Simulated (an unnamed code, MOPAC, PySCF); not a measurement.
Si17H36 nanodot, neutral singlet in the gas phase. 

Cartesian coordinates (Å):
```xyz
53

Si    -2.1645    -3.2020     0.2083
Si    -1.3482    -1.3513     1.4114
Si    -3.1939    -0.2254     2.3474
Si    -0.0962    -2.1841     3.2393
Si    -0.0326     0.0000     0.0009
Si    -1.4038     1.3620    -1.3450
Si    -3.3061     0.2556    -2.1861
Si    -2.1405     3.2226    -0.1063
Si    -0.2349     2.1734    -3.2365
Si     1.3119    -1.3599    -1.3834
Si     0.1585    -2.0056    -3.3294
Si     2.0057    -3.3485    -0.3073
Si     3.2384    -0.1589    -2.0474
Si     1.3853     1.3519     1.3183
Si     0.3348     1.9973     3.3217
Si     3.3353     0.1398     1.8864
Si     2.0352     3.3377     0.2103
H     -1.0194    -4.0140    -0.3372
H     -3.0356    -2.7689    -0.9394
H     -2.9746    -4.0769     1.1292
H     -2.7494     0.9538     3.1679
H     -4.1600     0.2465     1.2968
H     -3.9044    -1.1980     3.2538
H     -0.7710    -1.7979     4.5301
H      1.3031    -1.6285     3.2529
H     -0.0169    -3.6870     3.1813
H     -2.9159    -0.9342    -3.0189
H     -4.0449     1.2327    -3.0646
H     -4.2288    -0.1970    -1.0889
H     -0.9629     4.0232     0.3837
H     -2.9849     4.1058    -0.9877
H     -2.9598     2.7984     1.0822
H     -0.1497     3.6766    -3.1983
H      1.1612     1.6142    -3.3077
H     -0.9677     1.7750    -4.4915
H      1.0960    -2.8020    -4.1999
H     -0.3079    -0.8035    -4.1074
H     -1.0319    -2.8619    -2.9934
H      3.5093    -3.4030    -0.2434
H      1.5200    -4.5453    -1.0836
H      1.4617    -3.4455     1.0925
H      3.2439     1.2222    -1.4437
H      4.4793    -0.8743    -1.5814
H      3.2956    -0.0205    -3.5458
H      1.3187     2.7872     4.1457
H     -0.8682     2.8589     3.0502
H     -0.0952     0.7938     4.1184
H      4.5559     0.8441     1.3548
H      3.2999    -1.2435     1.2892
H      3.4677     0.0067     3.3806
H      1.5928     4.5372     1.0080
H      3.5342     3.3848     0.0748
H      1.4255     3.4364    -1.1623
```
Charge 0, spin multiplicity 1.

All levels are single points at this geometry (PBE-D3(BJ)/def2-SVP); Pople sets use spherical d functions. Orbital energies aren't observables, and empty levels follow the basis.

HF/STO-3G in PySCF gives HOMO (eV) = -6.89.

Task: Estimate the HOMO (eV) from each of these levels: CAM-B3LYP-D3(BJ)/def2-SVP in the unnamed code; PBE-D3(BJ)/def2-SVP in the unnamed code; PBE0-D3(BJ)/def2-SVP in the unnamed code; AM1 in MOPAC; PM3 in MOPAC; PM6 in MOPAC; PM7 in MOPAC.

Result: 
```csv
level,HOMO (eV)
CAM-B3LYP-D3(BJ)/def2-SVP in the unnamed code,-8.55
PBE-D3(BJ)/def2-SVP in the unnamed code,-6.45
PBE0-D3(BJ)/def2-SVP in the unnamed code,-7.45
AM1 in MOPAC,-9.89
PM3 in MOPAC,-8.67
PM6 in MOPAC,-8.74
PM7 in MOPAC,-9.59
```
